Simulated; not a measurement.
Two members of one family (Series SiMe3X), computed with an electronic-structure code in the gas phase. Binding counts from free atoms in the multiplicity of their measured ground term, without zero-point energy. The structures are stationary points that may keep the symmetry of their start.

First: SiEtMe3 (singlet, charge 0, PBE-D4/def2-SVP geometry).

| atom | x (Å) | y (Å) | z (Å) |
| --- | --- | --- | --- |
| Si1 | 0.129 | -0.001 | -0.483 |
| C2 | 0.095 | 0.975 | 1.152 |
| C3 | -0.530 | 0.232 | 2.343 |
| H4 | -0.449 | 1.929 | 0.965 |
| H5 | 1.140 | 1.274 | 1.391 |
| H6 | -0.523 | 0.843 | 3.271 |
| H7 | -1.588 | -0.044 | 2.144 |
| H8 | 0.012 | -0.710 | 2.570 |
| C9 | -1.639 | -0.490 | -0.970 |
| H10 | -2.097 | -1.161 | -0.214 |
| H11 | -1.650 | -1.023 | -1.943 |
| H12 | -2.288 | 0.406 | -1.067 |
| C13 | 1.177 | -1.568 | -0.269 |
| H14 | 1.219 | -2.152 | -1.212 |
| H15 | 0.759 | -2.231 | 0.517 |
| H16 | 2.218 | -1.316 | 0.020 |
| C17 | 0.884 | 1.087 | -1.839 |
| H18 | 1.919 | 1.393 | -1.578 |
| H19 | 0.286 | 2.010 | -1.992 |
| H20 | 0.927 | 0.547 | -2.808 |

```json
{"level": "PBE-D4/def2-SVP", "HOMO (eV)": "-6.46", "LUMO (eV)": "0.60", "gap (eV)": "7.05", "binding per atom (eV)": "4.03"}
{"level": "r2SCAN-D4/def2-TZVP", "HOMO (eV)": "-6.78", "LUMO (eV)": "0.77", "gap (eV)": "7.55", "binding per atom (eV)": "3.97"}
{"level": "B3LYP-D4/6-31G", "HOMO (eV)": "-7.45", "LUMO (eV)": "1.88", "gap (eV)": "9.33", "binding per atom (eV)": "3.89"}
{"level": "PBE0-D4/def2-TZVP", "HOMO (eV)": "-7.79", "LUMO (eV)": "0.82", "gap (eV)": "8.62", "binding per atom (eV)": "3.98"}
{"level": "ωB97M-V/def2-TZVP", "HOMO (eV)": "-10.03", "LUMO (eV)": "2.17", "gap (eV)": "12.20", "binding per atom (eV)": "3.98"}
```

Second: Si(eta1-allyl)Me3 (singlet, charge 0, PBE-D4/def2-SVP geometry).

| atom | x (Å) | y (Å) | z (Å) |
| --- | --- | --- | --- |
| Si1 | -0.7077 | -0.0474 | -0.1881 |
| C2 | 0.4506 | 0.2563 | 1.3129 |
| C3 | 1.8375 | -0.2437 | 1.0648 |
| C4 | 2.9016 | 0.5044 | 0.7110 |
| H5 | -0.0063 | -0.2469 | 2.1930 |
| H6 | 0.4466 | 1.3495 | 1.5187 |
| H7 | 1.9751 | -1.3396 | 1.1381 |
| H8 | 2.8303 | 1.6012 | 0.6210 |
| H9 | 3.8825 | 0.0479 | 0.5059 |
| C10 | -2.4639 | 0.4766 | 0.2881 |
| H11 | -2.8436 | -0.1183 | 1.1450 |
| H12 | -3.1672 | 0.3333 | -0.5590 |
| H13 | -2.4987 | 1.5479 | 0.5770 |
| C14 | -0.6812 | -1.8870 | -0.6381 |
| H15 | -1.3587 | -2.0960 | -1.4912 |
| H16 | -1.0102 | -2.5171 | 0.2152 |
| H17 | 0.3377 | -2.2130 | -0.9291 |
| C18 | -0.0824 | 0.9847 | -1.6430 |
| H19 | 0.9805 | 0.7495 | -1.8575 |
| H20 | -0.1508 | 2.0703 | -1.4223 |
| H21 | -0.6720 | 0.7873 | -2.5624 |

Problem. Estimate the same table for the second.

Solution. 
| level | HOMO (eV) | LUMO (eV) | gap (eV) | binding per atom (eV) |
| --- | --- | --- | --- | --- |
| PBE-D4/def2-SVP | -5.60 | -0.49 | 5.11 | 4.18 |
| r2SCAN-D4/def2-TZVP | -5.88 | -0.47 | 5.41 | 4.10 |
| B3LYP-D4/6-31G | -6.31 | 0.66 | 6.98 | 4.01 |
| PBE0-D4/def2-TZVP | -6.78 | 0.28 | 7.06 | 4.11 |
| ωB97M-V/def2-TZVP | -8.98 | 2.16 | 11.14 | 4.10 |

Wall-clock times with 20 to 21 atoms in the input: r2SCAN-D4/def2-TZVP single point (4 runs), 3.2 to 12 s each; B3LYP-D4/6-31G single point (2 runs), 1.7 to 8 s each; PBE-D4/def2-SVP single point (2 runs), 1.7 to 8 s each; PBE0-D4/def2-TZVP single point (6 runs), 3.3 to 14 s each; wB97M-V/def2-TZVP single point (2 runs), 4.6 to 14 s each; PBE-D4/def2-SVP relaxation (2 runs), 7 to 21 s each. They ran on one NVIDIA H100 GPU, with 2 threads of AMD EPYC 7R13. Launch command of the longest: `dft run in.yaml --threads 2 --pin off --events-out ev --progress --plain --max-ram 22528MiB --backend cuda --devices 0, --max-vram 18GiB`. The times give a sense of scale, and aren't a controlled comparison. The hosts and some GPUs were shared, and the program was a development build.
